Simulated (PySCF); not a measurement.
Species: C₅H₁₂N₂Si.
SMILES: `C1CN(C2CC2)[SiH2]N1`

The closed-shell ground state was solved at several levels (PySCF, density fitting, gas phase, non-relativistic). The structure is a single PBE0-D3(BJ)/def2-SVP conformer in the gas phase; no vibrational or solvent corrections.

```csv
level,basis functions,HOMO (eV),LUMO (eV),gap (eV),dipole (D)
wB97X-D/def2-SVPD,260,-7.96,2.13,10.09,0.92
KT2/pcSseg-1,203,-4.87,-0.26,4.61,0.94
```

(1) What might PBE0/pcSseg-1 (203 basis functions) give for the same quantities?

(2) Over all these levels, which gives the widest orbital gap and which the narrowest?

(3) How far do the dipole and the HOMO energy spread over the levels?

Answers

(1) HOMO -6.06 eV, LUMO 0.80 eV, gap 6.86 eV, dipole 0.99 D.

(2) wB97X-D/def2-SVPD (range-separated hybrid) has the widest, 10.09 eV, and KT2/pcSseg-1 (GGA) the narrowest, 4.61 eV. Functional and basis both differ between the two, so the spread mixes both effects.

(3) The dipole runs from 0.92 to 0.99 D (mean 0.95 D) and the HOMO from -7.96 to -4.87 eV.

Wall times with 20 atoms in the input: PBE0/pcSseg-1 NMR shielding, 94 s; KT2/pcSseg-1 NMR shielding, 2.5 min; TDDFT wB97X-D/def2-SVPD, 10 min. They ran on one thread of Intel Xeon at 2.5 GHz. Each time covers all that its run computed. The hosts were shared with other jobs.
